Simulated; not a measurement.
Reactions of C3H6F2Si, SMILES `C=CC[SiH](F)F`.

Isolated molecules relaxed with PBE0-D4/def2-TZVP; ΔE leaves out vibrations. CCSD(T)/CBS is the MP2 limit (def2-TZVPP, def2-QZVPP) plus CCSD(T) − MP2 in def2-TZVPP, frozen cores. This one scheme is used for every species. DFT in def2-TZVPP. For Ge outer-core shells are correlated without core-valence functions, which leaves a few kJ/mol of doubt a bond. Scalar relativity is left out up to krypton. Each species was taken in one conformer, which may not be the lowest. Close contacts that the SMILES don't draw, and that count in the energies: S···Al 2.56 Å in `[CH3][AlH][O]CS`.

```
                                                                 reaction  HF/CBS(def2) (kJ/mol)  r2SCAN-D4 (kJ/mol)
        `C=CC[SiH](F)F` + `OC[S][GeH3]` → `F[SiH](F)[S][GeH3]` + `C=CCCO`                    -79                 -74
            `C=CC[SiH](F)F` + `CN[SiH3]` → `C=CN(C)[SiH3]` + `C[SiH](F)F`                    -10                 -26
          `C=CC[SiH](F)F` + `N[SiH](O)O` → `O[SiH](O)N[SiH](F)F` + `C=CC`                    -92                 -80
`C=CC[SiH](F)F` + `[CH3][AlH][O]CS` → `[CH3][AlH][O][SiH](F)F` + `C=CCCS`                   -202                -156
                        `C=CC[SiH](F)F` + `CCS` → `C=CSCC` + `C[SiH](F)F`                      2                 -20
                               `C=CC[SiH](F)F` + H₂ → `C=CC` + `F[SiH2]F`                    -39                  -6
          `C=CC[SiH](F)F` + `CO[SiH2]SC` → `CO[SiH2]S[SiH](F)F` + `C=CCC`                    -71                 -70
                            `C=CC[SiH](F)F` + BH₃ → `B[SiH](F)F` + `C=CC`                     31                  34
      `C=CC[SiH](F)F` + `CO[SiH](C)Cl` → `C=CC[SiH](F)Cl` + `CO[SiH](C)F`                      0                   0
          `C=CC[SiH](F)F` + `C=C[SiH2]O` → `C=C[SiH2]O[SiH](F)F` + `C=CC`                   -163                -136
```

Task: Give the CCSD(T)/CBS values in the same order. (An estimate is asked.)

Result: Computed: -77, -17, -79, -177, -12, -11, -70, 35, 1, -139 kJ/mol.

Largest T1 diagnostic: 0.012, for `CO[SiH2]S[SiH](F)F`.

Wall-clock times of runs on species here (2 to 14 atoms): PBE0-D4/def2-TZVPP single point (27 runs), 0.05 to 12 s each on 2 to 4 threads, plus one NVIDIA H100 GPU for 6 of the runs; PBE0-D4/def2-TZVP vibrational analysis (17 runs), 0.15 s to 5.9 min each on 2 to 4 threads, plus one NVIDIA H100 GPU for one of the runs. They ran on various AMD EPYC, Arm Neoverse and Intel Xeon processors (where recorded). Some hosts and some GPUs were shared, and the program was a development build.
